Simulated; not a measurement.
Species: Rn1.4+. Configuration: [Hg] 6p(up 3, down 1.6) (fractional occupations, a model configuration). Method: scalar-relativistic Kohn-Sham, PBE, spin-polarised, spherical densities, point nucleus; computed with a radial shooting solver on a logarithmic mesh with Libxc functionals.

Radial electron density D(r) = 4 pi r^2 rho(r):

| r (bohr) | D(r) (e/bohr) | spin D(r) |
|---|---|---|
| 0.001445 | 25.84 | -0.0000535 |
| 0.001669 | 31.08 | -0.0000605 |
| 0.001943 | 37.53 | -0.0000665 |
| 0.002262 | 44.95 | -0.0000689 |
| 0.002633 | 53.35 | -0.0000644 |
| 0.003041 | 62.14 | -0.0000485 |
| 0.00354 | 72.13 | -0.0000111 |
| 0.004121 | 82.56 | 0.0000608 |
| 0.004797 | 92.97 | 0.000187 |
| 0.00554 | 102.3 | 0.000385 |
| 0.00645 | 110.8 | 0.000717 |
| 0.007509 | 117.3 | 0.00123 |
| 0.008741 | 121.1 | 0.00201 |
| 0.01009 | 121.7 | 0.00307 |
| 0.01175 | 119.6 | 0.00464 |
| 0.01368 | 115.2 | 0.00675 |
| 0.01593 | 110.5 | 0.00947 |
| 0.01854 | 107.6 | 0.0127 |
| 0.02141 | 108.9 | 0.0160 |
| 0.02493 | 116.1 | 0.0192 |
| 0.02902 | 129.1 | 0.0213 |
| 0.03379 | 145.1 | 0.0211 |
| 0.03902 | 158.6 | 0.0181 |
| 0.04542 | 165.5 | 0.0118 |
| 0.05288 | 161.6 | 0.00392 |
| 0.06156 | 149.1 | -0.00207 |
| 0.0711 | 136.0 | -0.00180 |
| 0.08277 | 130.1 | 0.00748 |
| 0.09635 | 136.6 | 0.0235 |
| 0.1122 | 150.2 | 0.0368 |
| 0.1295 | 156.9 | 0.0364 |
| 0.1508 | 147.0 | 0.0198 |
| 0.1756 | 122.1 | 0.000880 |
| 0.2044 | 98.49 | 0.00349 |
| 0.236 | 91.51 | 0.0334 |
| 0.2748 | 99.97 | 0.0690 |
| 0.3199 | 108.5 | 0.0684 |
| 0.3724 | 101.5 | 0.0265 |
| 0.4336 | 79.21 | -0.00322 |
| 0.5007 | 55.76 | 0.0341 |
| 0.5829 | 39.54 | 0.129 |
| 0.6786 | 33.02 | 0.189 |
| 0.79 | 30.01 | 0.136 |
| 0.9124 | 25.73 | 0.0223 |
| 1.062 | 19.36 | -0.0257 |
| 1.236 | 13.31 | 0.112 |
| 1.439 | 9.137 | 0.406 |
| 1.662 | 6.799 | 0.694 |
| 1.935 | 5.174 | 0.855 |
| 2.253 | 3.764 | 0.802 |
| 2.623 | 2.431 | 0.592 |
| 3.029 | 1.384 | 0.358 |
| 3.526 | 0.6371 | 0.168 |
| 4.105 | 0.2393 | 0.0620 |
| 4.779 | 0.07109 | 0.0177 |
| 5.519 | 0.01738 | 0.00405 |
| 6.426 | 0.002857 | 0.000595 |
| 7.48 | 0.0003237 | 0.0000570 |

D(r) has 4 maxima, at r = 0.00970, 0.0465, 0.130, 0.325 bohr, and minima at 0.0191, 0.0828, 0.232 bohr, inside which lie 1.86, 10.96, 30.08 electrons.

Run time: the run behind this needed 0.26 s of wall time on one thread (processor not recorded).
